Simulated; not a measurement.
The numbers below are computed, except where a source is named.
Species: Sg2+. Configuration: [Rn] 5f14 6d3 7s1. Level of theory: scalar-relativistic Kohn-Sham, PBEsol, spin-polarised, spherical densities, finite nucleus; open shells are filled with parallel spins first (spin-orbit coupling, left out, can overturn this in heavy ions); Fermi nuclear charge, rms radius 5.97 fm (estimated from 0.836 A^(1/3) + 0.57 fm) (a radial shooting solver on a logarithmic mesh with Libxc functionals).

Normalised radial functions P(r) = r R(r), r in bohr:

```
   r/bohr * 6p up, o 5f up, + 6d down (the largest magnitude, 1.13, reaches the edge; | marks zero, & curves that meet)
0.0008851                             &
   0.0012                             &
 0.001639                             &
 0.002239                             &
 0.003059                             &*
 0.004179                             &*
 0.005663                             &*
 0.007737                             & *
  0.01057                             &  *
  0.01444                             &   *
  0.01973                             o+   *
  0.02673                             o+   *
  0.03652                             |o+*
   0.0499                             * o +
  0.06817                        *    |   &
  0.09239                       *     |  +   o
   0.1262                           * +           o
   0.1724                         +   |     *        o
   0.2356                       +     |       *    o
   0.3218                            &| o
   0.4361              o  *           |      +
   0.5958   o                  *      |       +
    0.814  o                         +|          *
    1.112          o      +           |                       *
    1.519           +       o         |                    *
    2.059            +            o   |          *
    2.813                  +         o|   *
    3.843                        +    o*
     5.25                            +&
    7.172                             &
```

6p up: eigenvalue -58.958 eV, 4 radial nodes at r = 0.0490, 0.139, 0.313, 0.683 bohr, <r> = 1.37 bohr, 90 % of the charge inside 1.97 bohr. 5f up: eigenvalue -47.929 eV, 1 radial node at r = 0.332 bohr, <r> = 0.864 bohr, 90 % of the charge inside 1.34 bohr. 6d down (empty): eigenvalue -18.527 eV, 3 radial nodes at r = 0.128, 0.329, 0.799 bohr, <r> = 2.04 bohr, 90 % of the charge inside 3.07 bohr.

Time and hardware: the run behind this took 0.38 s (wall time) on one thread (processor not recorded).
